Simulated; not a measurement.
Results of a calculation; reference values are marked as such.
All-electron atom: the gallium ion Ga+ in [Ne] 3s2 3p5.5 3d10 4s2 5s0.5 (fractional occupations, a model configuration).

Level of theory: Dirac Kohn-Sham, B86b exchange with PBE correlation, spin-unpolarised, spherical densities, finite nucleus; open shells fill j = l - 1/2 first; Fermi nuclear charge, rms radius 3.9973 fm (a radial shooting solver on a logarithmic mesh with Libxc functionals).

Energy parts (hartree):
total: -1942.24373
kinetic: 1980.88982
electron-nucleus: -4669.44907
Hartree: 821.65042
exchange-correlation: -75.33490

Orbitals (lengths in bohr, moments of r in powers of bohr):
| orbital | occ. | eigenvalue (hartree) | <r^4> |
|---|---|---|---|
| 1s1/2 | 2 | -376.6038 | 0.00002598 |
| 2s1/2 | 2 | -47.01317 | 0.005426 |
| 2p1/2 | 2 | -41.69680 | 0.003837 |
| 2p3/2 | 4 | -40.67923 | 0.004081 |
| 3s1/2 | 2 | -6.04074 | 0.3835 |
| 3p1/2 | 2 | -4.31737 | 0.4830 |
| 3p3/2 | 3.5 | -4.18272 | 0.5143 |
| 3d3/2 | 4 | -1.28940 | 1.511 |
| 3d5/2 | 6 | -1.27170 | 1.556 |
| 4s1/2 | 2 | -0.72431 | 41.15 |
| 5s1/2 | 0.5 | -0.19680 | 1875 |

The highest occupied level is 5s1/2 at -5.355 eV. Summed over all electrons, <r^2> = 40.31 bohr^2, which gives a Langevin (diamagnetic) susceptibility term of -31.9 x 10^-6 cm^3/mol. The density falls to 0.001 e/bohr^3 at r = 3.80 bohr.

The calculation behind this needed 0.14 s (wall time) on one thread (processor not recorded).
